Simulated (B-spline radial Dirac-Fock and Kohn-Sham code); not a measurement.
## Es³⁺: photoemission with 305 eV photons

System: the Es³⁺ ion, [Rn] 5f10.

Input file task.json (cfg lists n, l and occupation; rrms is the nuclear radius in fm):

```json
{"items": [{
  "Z": 99,
  "q": 3,
  "cfg": [[1, 0, 2], [2, 0, 2], [2, 1, 6], [3, 0, 2], [3, 1, 6], [3, 2, 10], [4, 0, 2], [4, 1, 6], [4, 2, 10], [4, 3, 14], [5, 0, 2], [5, 1, 6], [5, 2, 10], [5, 3, 10], [6, 0, 2], [6, 1, 6]],
  "A": 252,
  "rrms": 5.8505,
  "do": ["binding", "quiet", "photo"],
  "hv": [140.0, 219.0, 237.0, 271.0, 286.0, 305.0, 647.0, 903.0, 917.0, 1890.0, 2230.0, 3190.0, 4480.0, 5820.0, 8720.0, 11100.0, 12500.0, 12700.0, 14500.0, 24000.0, 24700.0, 83600.0, 109000.0, 137000.0]
}]}
```

Launch: `python xray_run.py task.json out`

Calculated with a B-spline atomic structure program, using independent-particle photoionisation in a Dirac-Hartree-Slater potential with a Latter tail, all multipoles, thresholds from Dirac-Fock ΔSCF. The asymmetry parameter β is from the dipole term alone. Kinetic energies are from the vacuum level. Open shells are spread statistically over j, without multiplet splitting.

| subshell | electrons | binding (eV) | kinetic (eV) | σ (kb) | β |
| --- | --- | --- | --- | --- | --- |
| 5d3/2 | 4 | 184.0 | 121.0 | 118 | 0.50 |
| 5d5/2 | 6 | 170.6 | 134.4 | ? | ? |
| 5f5/2 | 4.29 | 39.67 | 265.3 | 63.6 | -0.82 |
| 5f7/2 | 5.71 | 37.70 | 267.3 | 98.3 | -0.69 |
| 6s | 2 | 96.40 | 208.6 | 21.7 | 0.31 |
| 6p1/2 | 2 | 69.49 | 235.5 | 22.6 | 0.36 |
| 6p3/2 | 4 | 53.94 | 251.1 | 53.1 | -0.13 |

Question: What are σ and β for 5d5/2?

Answer: σ = 167 kb, the largest of all subshells and 31 % of the total, and β = -0.32.

Run: 11 s of CPU time on 1 thread of AMD EPYC 7R43 64-Core Processor (shared host), peak memory 0.48 GiB.
